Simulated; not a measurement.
`C=[CH][AlH][F]` + `C=N` → `N=[CH][AlH][F]` + ethylene at 298.15 K and 1 bar (formal exchange of groups at the Al–C bond).

Computed with an electronic-structure code on PBE0-D4/def2-TZVP structures; ΔE is electronic, products minus reactants. CCSD(T)/CBS adds triple-zeta CCSD(T) − MP2 to the extrapolated MP2 energy (def2 sets, frozen cores). This one scheme is used for every species. One conformer a species, not always the lowest.

```csv
species,CCSD(T)/CBS energy (Eh),H − E (kJ/mol),S (J/(mol·K))
`C=[CH][AlH][F]`,-420.36993,151.6,312.4
`C=N`,-94.52360,115.3,227.0
`N=[CH][AlH][F]`,-436.40408,122.2,308.5
`C=C`,-78.48111,144.6,218.9
```

H − E and S are ideal-gas, rigid-rotor, harmonic terms from PBE0-D4/def2-TZVP, for one conformer and one mirror image of each species. 1 Eh = 2625.50 kJ/mol, R = 8.31446 J/(mol·K).

**Question.** By hand: ΔE, ΔH, ΔS and ΔG.

**Answer.** ΔE = (-436.40408) + (-78.48111) − (-420.36993) − (-94.52360) = 0.00834 Eh = 21.9 kJ/mol. Δ(H − E) = 122.2 + 144.6 − 151.6 − 115.3 = -0.1, so ΔH = 21.8 kJ/mol. ΔS = 308.5 + 218.9 − 312.4 − 227.0 = -12.0 J/(mol·K). ΔG = 21.8 − 298.15 × (-12.0)/1000 = 25.4 kJ/mol.

**Question.** By hand: the equilibrium constant, and the temperature at which ΔG would vanish if ΔH and ΔS stayed fixed.

**Answer.** log₁₀ K = −ΔG/(RT ln 10) = -4.4. ΔH and −TΔS have one sign here, so there is no such temperature.

The number of gas molecules stays the same, so ΔS is small and ΔH decides. A doubt of 5 kJ/mol in ΔE shifts log₁₀ K by 0.9 here. Other conformers and mirror images would add mixing entropy, several J/(mol·K) or more a flexible species. These are equilibria of isolated gas molecules and say nothing of rates. Largest T1 diagnostic: 0.013 (customary marks: 0.02 for closed shells, 0.045 for open ones).

ΔS is within the doubt of such terms, so its sign, and with it that verdict, could turn.

Wall times of runs on species here (5 to 8 atoms): PBE0-D4/def2-TZVP relaxation (4 runs), 2.9 to 35 s each; PBE0-D4/def2-TZVP vibrational analysis (4 runs), 11 s to 2.8 min each. They ran on 2 threads of AMD EPYC 7R13 or Intel Xeon at 2.5 GHz (where recorded). Some hosts were shared, so the times are rough. The program was a development build.
